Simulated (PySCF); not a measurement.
Someone meant to run PySCF with BLYP/6-31G, TDA on CH$_{7}$BOSi (SMILES COB[SiH3]), singlet, geometry from GFN2-xTB.

Input for PySCF:
```python
from pyscf import gto, scf, dft, tdscf

mol = gto.M(
    atom='''
B    -0.591136    0.582294   -0.550360
H    -1.298161    1.368490   -1.075338
O    -0.299186   -0.427897   -1.357866
C     0.514003   -1.530115   -1.050816
H     0.913531   -1.476424   -0.033837
H    -0.078647   -2.441610   -1.160316
H     1.340817   -1.562070   -1.764466
Si    0.046458    0.801923    1.309598
H    -0.449657    2.009486    1.979602
H     1.514618    0.875866    1.433364
H    -0.327765   -0.308264    2.206251
''',
    basis='6-31g',
    charge=0,
    spin=0,
    verbose=4,
)

mf = dft.RKS(mol)
mf.xc = 'blyp'
mf.kernel()
td = mf.TDA()
td.nstate = 5
td.kernel()
td.analyze()
```

The log (banner, timings and long lists left out):

```
PySCF version 2.14.0

[INPUT] verbose = 4
[INPUT] num. atoms = 11
[INPUT] num. electrons = 40
[INPUT] charge = 0
[INPUT] spin (= nelec alpha-beta = 2S) = 0
[INPUT] symmetry False subgroup None
[INPUT] Mole.unit = angstrom
[INPUT] Symbol           X                Y                Z      unit          X                Y                Z       unit  Magmom
[...]
nuclear repulsion = 151.638448189779
number of shells = 36
number of NR pGTOs = 140
number of NR cGTOs = 54
basis = 6-31g
ecp = {}

******** <class 'pyscf.dft.rks.RKS'> ********
method = RKS
initial guess = minao
damping factor = 0
level_shift factor = 0
DIIS = <class 'pyscf.scf.diis.CDIIS'>
diis_start_cycle = 1
diis_space = 8
diis_damp = 0
SCF conv_tol = 1e-09
SCF conv_tol_grad = None
SCF max_cycles = 50
direct_scf = True
direct_scf_tol = 1e-13
XC library pyscf.dft.libxc version 7.1.2
    S. Lehtola, C. Steigemann, M. J. T. Oliveira, and M. A. L. Marques,  SoftwareX 7, 1–5 (2018)
XC functionals = blyp
    A. D. Becke,  Phys. Rev. A 38, 3098 (1988)
    C. Lee, W. Yang, and R. G. Parr,  Phys. Rev. B 37, 785 (1988)
    B. Miehlich, A. Savin, H. Stoll, and H. Preuss,  Chem. Phys. Lett. 157, 200 (1989)
radial grids:
    Treutler-Ahlrichs [JCP 102, 346 (1995); DOI:10.1063/1.469408] (M4) radial grids

becke partition: Becke, JCP 88, 2547 (1988); DOI:10.1063/1.454033
pruning grids: <function nwchem_prune>
grids dens level: 3
symmetrized grids: False
atomic radii adjust function: <function treutler_atomic_radii_adjust>
small_rho_cutoff = 0
Set gradient conv threshold to 3.16228e-05
Initial guess from minao.
tot grids = 130088
init E= -431.868996219
[...]
cycle= 1 E= -431.646057957055  delta_E= 0.223  |g|= 0.628  |ddm|= 2.87
[...]
cycle= 2 E= -431.149979633302  delta_E= 0.496  |g|= 1.64  |ddm|= 2.05
[...]
cycle= 3 E= -431.723232733638  delta_E= -0.573  |g|= 0.135  |ddm|= 1.63
[...]
cycle= 4 E= -431.728425322117  delta_E= -0.00519  |g|= 0.0511  |ddm|= 0.232
[...]
cycle= 5 E= -431.729339720651  delta_E= -0.000914  |g|= 0.0115  |ddm|= 0.0943
[...]
cycle= 6 E= -431.729388932354  delta_E= -4.92e-05  |g|= 0.00194  |ddm|= 0.0224
[...]
cycle= 7 E= -431.729389794968  delta_E= -8.63e-07  |g|= 0.000705  |ddm|= 0.00246
[...]
cycle= 8 E= -431.729389934504  delta_E= -1.4e-07  |g|= 0.000115  |ddm|= 0.000783
[...]
cycle= 9 E= -431.729389938542  delta_E= -4.04e-09  |g|= 2.51e-05  |ddm|= 0.000192
[...]
cycle= 10 E= -431.729389938748  delta_E= -2.07e-10  |g|= 4.89e-06  |ddm|= 4.67e-05
[...]
Extra cycle  E= -431.729389938733  delta_E= 1.49e-11  |g|= 9.91e-06  |ddm|= 1.77e-05
converged SCF energy = -431.729389938733
<class 'pyscf.tdscf.rks.TDA'> does not have attributes  nstate

******** <class 'pyscf.tdscf.rks.TDA'> for <class 'pyscf.dft.rks.RKS'> ********
nstates = 3 singlet
deg_eia_thresh = 1.000e-03
wfnsym = None
conv_tol = 1e-05
eigh lindep = 1e-12
eigh level_shift = 0
eigh max_cycle = 100

Excitation energies (eV)
[4.98138286 6.64606136 6.96851517]

** Singlet excitation energies and oscillator strengths **
Excited State   1:      4.98138 eV    248.90 nm  f=0.0042
      20 -> 21        0.70347
Excited State   2:      6.64606 eV    186.55 nm  f=0.0059
      18 -> 21       -0.70143
Excited State   3:      6.96852 eV    177.92 nm  f=0.0341
      17 -> 21        0.39416
      19 -> 21       -0.46709
      20 -> 22        0.32332

** Transition electric dipole moments (AU) **
state          X           Y           Z        Dip. S.      Osc.
  1         0.1484      0.0931     -0.0615      0.0345      0.0042
  2         0.1470      0.1027     -0.0633      0.0361      0.0059
  3         0.0747      0.1765      0.4036      0.1997      0.0341

** Transition velocity dipole moments (imaginary part, AU) **
state          X           Y           Z        Dip. S.      Osc.
  1        -0.0318     -0.0198      0.0133      0.0016      0.0058
  2         0.0199      0.0137     -0.0082      0.0006      0.0018
  3         0.0009      0.0189      0.0259      0.0010      0.0027

** Transition magnetic dipole moments (imaginary part, AU) **
state          X           Y           Z
  1         0.4087     -0.9032     -0.3773
  2         0.1178     -0.0787      0.1408
  3        -0.3561     -0.2320      0.1506
```

Question: Why isn't this the intended calculation, and what should change?

Answer: td.nstate is no attribute, so the default of three states ran. The run ends without an error and gives excitation energies of 4.98, 6.65, 6.97 eV, where the correct input gives 4.98, 6.65, 6.97, 7.15, 7.27 eV. Mend: td.nstates.
```diff
 td = mf.TDA()
-td.nstate = 5
+td.nstates = 5
 td.kernel()
```
